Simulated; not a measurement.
Reactions of `OC(F)[SiH3]`.

Gas-phase electronic energies from the program, PBE0-D4/def2-TZVP geometries. CBS: MP2 limit from def2 TZ/QZ plus the TZ coupled-cluster correction, frozen cores. This one scheme is used for every species. DFT in def2-TZVPP. B3LYP here is the variant with VWN-RPA as its local correlation; programs differ in this. def2 core potentials past Kr. For Mg, Te outer-core shells are correlated without core-valence functions, which leaves a few kJ/mol of doubt a bond. Each species was taken in one conformer, which may not be the lowest.

```tsv
reaction	B3LYP-D4 (eV)	r2SCAN-D4 (eV)	ωB97M-V (eV)
`OC(F)[SiH3]` + H₂Te → `FC([SiH3])[TeH]` + H₂O	-0.17	-0.16	-0.13
`OC(F)[SiH3]` + `N=C[O][AlH2]` → `[AlH2][O]/C=N\[SiH3]` + `OCF`	-0.80	-0.79	-0.77
`OC(F)[SiH3]` + H₂Te → `OC([SiH3])[TeH]` + H–F	-0.22	-0.20	-0.17
`OC(F)[SiH3]` + `C[SiH](N)S` → `C[SiH](S)N[SiH3]` + `OCF`	-0.91	-0.88	-0.89
`OC(F)[SiH3]` + H₂O → `OC(O)[SiH3]` + H–F	0.05	0.05	0.04
`OC(F)[SiH3]` + `OBN[SiH3]` → `OBN([SiH3])[SiH3]` + `OCF`	-0.78	-0.77	-0.79
`OC(F)[SiH3]` + `[OH][MgH]` → `[MgH][O][SiH3]` + `OCF`	-1.56	-1.56	-1.53
`OC(F)[SiH3]` + `[SiH3]B[SiH3]` → `[SiH3]B([SiH3])[SiH3]` + `OCF`	-0.33	-0.38	-0.28
`OC(F)[SiH3]` + `N=C(O)F` → `N=C(F)O[SiH3]` + `OCF`	-0.97	-0.94	-0.94
`OC(F)[SiH3]` + H₂O → `OC(O)F` + SiH₄	-0.08	-0.14	-0.11
```

**Question.** Give the CCSD(T)/CBS values in the same order. (An estimate is asked.)

**Answer.** The program gave: -0.32, -0.78, -0.41, -0.93, -0.01, -0.83, -1.59, -0.34, -1.00, -0.02 eV.

Largest T1 diagnostic: 0.015, for `[SiH3]B([SiH3])[SiH3]`.

Wall-clock times of runs on species here (2 to 14 atoms): PBE0-D4/def2-TZVPP single point (22 runs), 0.15 to 7.5 s each on 2 to 4 threads, plus one NVIDIA H100 GPU for one of the runs; PBE0-D4/def2-TZVP vibrational analysis (17 runs), 0.8 s to 3.4 min each on 2 to 4 threads. They ran on various AMD EPYC, Arm Neoverse and Intel Xeon processors (where recorded). Some hosts and some GPUs were shared, and the program was a development build.
